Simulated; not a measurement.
A structure relaxed at r2SCAN-D4/def2-SVP, charge 0, singlet:

```xyz
31

C     2.725   -1.487    1.202
C     3.119   -2.922    1.499
C     2.725   -3.636    0.206
C     1.396   -2.984   -0.128
C    -2.486    2.068    0.550
C    -3.068    3.343   -0.034
C    -2.961    3.085   -1.537
C    -1.596    2.431   -1.653
F     1.558    0.989    0.838
F    -0.809   -1.506   -0.849
F    -0.997   -0.001    1.587
F     0.591    0.755   -1.820
Hf    0.080    0.057   -0.057
O     1.539   -1.610    0.353
O    -1.455    1.671   -0.410
H     2.450   -0.884    2.077
H     3.494   -0.943    0.629
H     4.187   -3.014    1.748
H     2.534   -3.314    2.349
H     3.466   -3.432   -0.587
H     2.634   -4.727    0.315
H     1.149   -2.943   -1.196
H     0.549   -3.441    0.410
H    -2.007    2.174    1.532
H    -3.225    1.252    0.607
H    -4.097    3.522    0.312
H    -2.453    4.214    0.252
H    -3.752    2.388   -1.865
H    -3.035    3.998   -2.148
H    -1.481    1.732   -2.490
H    -0.775    3.165   -1.692
```

Q: Give its formula.

A: C₈H₁₆F₄HfO₂.

Q: Summarise the bond lengths by kind (pairs closer than 1.2 times the sum of covalent radii, bridged metal pairs left out).

A: 6 × C–C 1.52 to 1.53 Å; 4 × C–O 1.46 Å; 4 × F–Hf 1.96 to 1.97 Å; 2 × Hf–O 2.25 to 2.26 Å; 16 × C–H 1.10 Å. The metal has 6 neighbours: F 1.96 Å, F 1.96 Å, F 1.97 Å, F 1.96 Å, O 2.25 Å, O 2.26 Å.

In the def2 sets Hf takes a core potential; there is no spin–orbit coupling. Another isomer (singlet) lies 0.29 eV lower at PBE0-D4/def2-TZVP; other spin states weren't run for this one.

Timing: the r2SCAN-D4/def2-SVP relaxation behind this (31 atoms in its input) needed 4.5 min (wall time) on one NVIDIA H100 GPU, with 2 threads of AMD EPYC 7R13. The command was `dft run in.yaml --threads 2 --pin off --events-out ev --progress --plain --max-ram 22528MiB --backend cuda --devices 0, --max-vram 18GiB`. The host and GPU were shared, so the time is rough. The program was a development build.
